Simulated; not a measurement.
**A barrier at the coupled-cluster level**

Start structure (C4H13SSn, doublet), relaxed at PBE0-D4/def2-TZVP:

| atom | x (Å) | y (Å) | z (Å) |
| --- | --- | --- | --- |
| H1 | -1.5337 | -0.1610 | 1.9083 |
| C2 | -0.8490 | -0.9223 | 1.5268 |
| Sn3 | 0.3731 | -0.1601 | -0.0714 |
| C4 | -0.7882 | 0.0123 | -1.8695 |
| C5 | 1.1662 | 1.7572 | 0.4732 |
| C6 | 1.9847 | -1.5410 | -0.4042 |
| S7 | -2.9545 | 2.0153 | 0.8901 |
| H8 | -0.2161 | -1.2478 | 2.3544 |
| H9 | -1.4366 | -1.7757 | 1.1839 |
| H10 | -1.3295 | -0.9150 | -2.0648 |
| H11 | -1.5045 | 0.8294 | -1.7764 |
| H12 | -0.1352 | 0.2167 | -2.7196 |
| H13 | 1.8460 | 2.1195 | -0.2995 |
| H14 | 0.3537 | 2.4761 | 0.5879 |
| H15 | 1.7133 | 1.6905 | 1.4149 |
| H16 | 2.6263 | -1.1883 | -1.2131 |
| H17 | 2.5891 | -1.6437 | 0.4985 |
| H18 | 1.5943 | -2.5234 | -0.6745 |
| H19 | -3.4995 | 0.9614 | 0.2551 |

The step: C₄H₁₂Sn ([CH3][Sn]([CH3])([CH3])[CH3]) + HS → C₄H₁₁Sn ([CH2][Sn]([CH3])([CH3])[CH3]) + H₂S; bonds formed: H1–S7; bonds broken: H1–C2. Program: an electronic-structure code. Basis: def2-TZVPP and def2-QZVPP. Cores are frozen in the correlated methods; orbitals are unrestricted. Filled d shells of the heavier atoms are correlated. Core potentials replace the inner electrons of the atoms past krypton. The def2 sets are not built for correlating such inner shells, so the correlated values are less sure here. Extrapolation: Hartree–Fock as exp(−7.88 √X), correlation as X^−2.97. Energies below are by CCSD(T) at an estimated basis limit (MP2 extrapolated from triple and quadruple zeta, plus CCSD(T) − MP2 in triple zeta).

Q: What are the electronic barrier and the energy of the step, from the start structure to the end structure? (To be estimated.)

A: By the calculation: Barrier 16.12 kcal/mol; step energy 12.72 kcal/mol (uphill); reverse barrier, their difference, 3.40 kcal/mol. Barrier and step energy count from the start structure, the reverse barrier from the end structure.

The saddle point: One imaginary mode of 407i cm⁻¹.
```tsv
pair	start (Å)	saddle (Å)	end (Å)
H1–S7	2.79	1.44	1.35
H1–C2	1.09	1.61	2.27
```

Zero-point energy (harmonic, PBE0-D4): ZPE is 94.32 kcal/mol at the start and 91.40 kcal/mol at the saddle, so the barrier goes from 16.12 to 13.19 kcal/mol.

The T1 diagnostic stays at or below 0.013. ⟨S²⟩ of the unrestricted Hartree–Fock references: 0.76 to 0.78 (a pure state has 0.75).

Labels in which every atom is bracketed show which atoms are joined, not bond orders.

For scale, one of the runs: CCSD(T)/def2-TZVPP, 398 basis functions, launched by `dft run in.yaml --threads 4 --pin off --events-out ev --progress --plain --max-ram 66560MiB --backend cuda --devices 0, --max-vram 37GiB`. Time: 2.3 min of wall clock on 4 CPU threads of an AMD EPYC 7R13 and a share of one NVIDIA H100; the host was shared. Peak host memory: 1.8 GiB.
